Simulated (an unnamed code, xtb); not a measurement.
One start relaxed at several levels (xtb for GFN2-xTB, else the unnamed code in def2-TZVP; the unnamed code runs restricted): C2H8AlN (intended: SMILES C[CH2][AlH][NH2]), torsions set: C1-C2-Al3-N4 = 180 deg, H5-C1-C2-Al3 = -120 deg, C2-Al3-N4-H11 = 120 deg.

```xyz
12

C     -0.9676    -0.9631     1.4087
C     -0.3998    -0.8922    -0.0019
Al     0.5164     0.8552    -0.3321
N      1.3191     1.2043    -2.0300
H     -0.5063    -1.8150     1.9514
H     -2.0671    -1.1177     1.3747
H     -0.7434    -0.0265     1.9624
H      0.3354    -1.7111    -0.1496
H     -1.2207    -1.0074    -0.7406
H      0.5785     1.9545     0.8238
H      0.8435     2.0481    -2.4207
H      2.3119     1.4708    -1.8458
```
Charge 0, spin multiplicity 1.

Saddle points are followed down their imaginary modes. Bonds are judged by distance (1.2 times the sum of covalent radii, 1.32 for bridging hydrogen, 1.5 where pieces are held stiffly; atoms across a flat four-ring of two O, N, S or halogen bridges, and doubly bridged s-block atoms, are not joined).

| level | first stationary point | lowering from it (kcal/mol) | final structure | point group | Al–C bonds (Å) | Al–N bonds (Å) | C–C bonds (Å) | lowest mode (cm⁻¹) | rough cost (core-s, shared machine) |
|---|---|---|---|---|---|---|---|---|---|
| GFN2-xTB | saddle of order 2, 178i, 94i cm⁻¹ | 1.7 | same bonds | C1 | 2.008 | 1.776 | 1.538 | 28 | - |
| PBE | minimum | 0.0 | same bonds | C1 | 1.973 | 1.785 | 1.540 | 26 | 300 |
| PBE0 | not proven a minimum (small imaginary modes left: 11i cm⁻¹) | 0.0 | same bonds | C1 | (withheld) | (withheld) | (withheld) | 11i | 400 |

Estimate the withheld PBE0 entries.


- PBE0, Al–C bonds (Å): 1.962
- PBE0, Al–N bonds (Å): 1.772
- PBE0, C–C bonds (Å): 1.529

PBE: Another start of this set ends 0.30 kcal/mol lower at this level (same bonds; that end against this one: another conformation, C–C–Al–N torsions 0° against 152°; Cs).
PBE0: Another start of this set ends 0.31 kcal/mol lower at this level (same bonds; that end against this one: another conformation, C–C–Al–N torsions 0° against 171°; Cs).
